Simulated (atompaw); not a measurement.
**Logarithmic derivatives: nitrogen, PAW (atompaw)**

```json
{
  "Element": "nitrogen",
  "Generator": "atompaw 4.2.0.5",
  "Type": "PAW",
  "Functional": "LDA (PW92)",
  "Relativity": "scalar-relativistic",
  "Frozen core": "[He]",
  "Valence charge": "5",
  "Reference configuration": "2s2 2p2 (charge +1)",
  "Partial waves": "2s (bound): rc 0.95 bohr; 2s channel at 0.55 Ry: rc 0.95 bohr; 2p (bound): rc 1.15 bohr; 2p channel at -0.85 Ry: rc 1.15 bohr; 3d channel at 0.1 Ry: rc 1.15 bohr",
  "Local potential": "vpsmatchnc scheme with l = 3 at 0 Ry, radius 0.85 bohr",
  "Core correction": "smooth core density matched at 0.85 bohr",
  "Augmentation charge": "sinc compensation charge, radius 0.90 bohr; PAW radius 1.15 bohr; waves and projectors: custom polynom2 7 10 vanderbiltortho"
}
```

The phase is arctan(r·u′/u) with u = r·R(r), unwrapped; energies in Ry, scanned from -4 to 5 Ry. A pole is an energy at which the radial function vanishes at the test radius. The pseudo phase is shifted by a multiple of π to meet the all-electron one at the reference energy, and phase errors are pseudo minus all-electron; the curves can meet again beyond the range given. Levels narrower than the energy grid can be missing from the lists of poles.

| channel | radius (bohr) | reference energy (Ry) | poles, all-electron | poles, pseudo | unbroken range about the reference energy with phases within 0.05 rad | phase error 1 Ry above the reference energy (rad) |
| --- | --- | --- | --- | --- | --- | --- |
| s | 1.15 | -2.37 | 4.29 | 4.29 | the whole range | +0.000 |
| p | 1.15 | -1.53 | 2.96 | 2.96 | the whole range | -0.000 |
| d | 1.15 | 0.10 | none | none | below 3.1 | +0.004 |

Phases in the s channel:

```csv
E (Ry),all-electron,pseudo
-4.00,0.513,0.513
-3.52,0.302,0.302
-3.04,0.035,0.035
-2.56,-0.265,-0.265
-2.08,-0.550,-0.550
-1.60,-0.785,-0.785
-1.12,-0.964,-0.964
-0.64,-1.098,-1.098
-0.16,-1.199,-1.199
0.32,-1.277,-1.277
0.80,-1.338,-1.338
1.28,-1.388,-1.388
1.76,-1.429,-1.429
2.24,-1.464,-1.464
2.72,-1.494,-1.494
3.20,-1.521,-1.521
3.68,-1.544,-1.544
4.16,-1.565,-1.565
4.64,-1.585,-1.585
```

The atompaw run behind this took 0.63 s of wall time on one thread (processor not recorded).
